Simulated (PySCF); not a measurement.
These compounds are isomers of formula C9H11P.

A. SMILES C/C=P/c1ccc(C)cc1
B. SMILES c1ccc(C2CPC2)cc1
C. `C/C=P/c1ccccc1C`
D. SMILES Cc1ccc(C2CC2)pc1
E. SMILES c1(C=C)c[pH]c(C)c1C=C

Spectrum 1. ¹³C{¹H} NMR (computed): δ 188.1 (C), 164.2 (CH), 144.8 (C), 138.0 (CH), 135.1 (CH), 26.7 (CH3), 25.1 (CH), 22.9 (CH2).

Spectrum 2. ¹³C{¹H} NMR (computed): δ 153.6 (C), 134.2 (CH), 132.4 (CH), 132.1 (CH), 52.6 (CH), 27.3 (CH2).

Spectrum 3. ¹³C{¹H} NMR (computed): δ 207.4 (CH), 150.1 (C), 144.1 (C), 136.8 (CH), 134.1 (CH), 26.0 (CH3), 24.0 (CH3).

Spectrum 4. ¹³C{¹H} NMR (computed): δ 161.1 (C), 154.5 (C), 151.9 (C), 143.9 (CH), 138.5 (CH), 129.6 (CH), 126.3 (CH2), 122.6 (CH2), 17.2 (CH3).

Spectrum 5. ¹³C{¹H} NMR (computed): δ 206.9 (CH), 153.4 (C), 145.5 (C), 137.7 (CH), 135.0 (CH), 133.4 (CH), 131.8 (CH), 26.4 (CH3), 24.7 (CH3).

Rapidly exchanging positions averaged, no solvent, one conformer, relativity neglected. GFN2-xTB structure; NMR shieldings at PBE0/pcSseg-1/GIAO; PySCF 2.14.

δ = σ(ref) − σ, references computed at the same level: ¹³C vs TMS. Splittings of carbon signals by F and P are missing where no couplings were computed. Shifts are as computed. Against solution values, carbons near 30 ppm lie about +3 ppm off and those near 130 ppm about +5 ppm. Of 1211 compounds with measured shifts, 218 miss one by over three times the rms of a fit or turn the order of signals round; such compounds aren't used in these exercises.

Match each spectrum to its structure.

Results:

1–D, 2–B, 3–A, 4–E, 5–C.

- Spectrum 1 (D): 8 ¹³C signals; δC 138.0 is an aromatic CH; δC 135.1 is an aromatic CH.
- Spectrum 2 (B): 6 ¹³C signals; δC 134.2 is an aromatic CH; δC 132.4 is an aromatic CH.
- Spectrum 3 (A): 7 ¹³C signals; δC 136.8 is an aromatic CH; δC 134.1 is an aromatic CH.
- Spectrum 4 (E): 9 ¹³C signals; δC 143.9 is an alkene CH; δC 138.5 is an alkene CH.
- Spectrum 5 (C): 9 ¹³C signals; δC 137.7 is an aromatic CH; δC 135.0 is an aromatic CH.

Time and hardware: 5 timed runs behind this (PBE0/pcSseg-1 NMR shielding; inputs of 21 atoms) took 43 s to 2.9 min of wall time each (median 2.8 min), on one thread of Arm Neoverse V2 or Intel Xeon 6975P-C (where recorded). Some hosts were shared with other jobs.
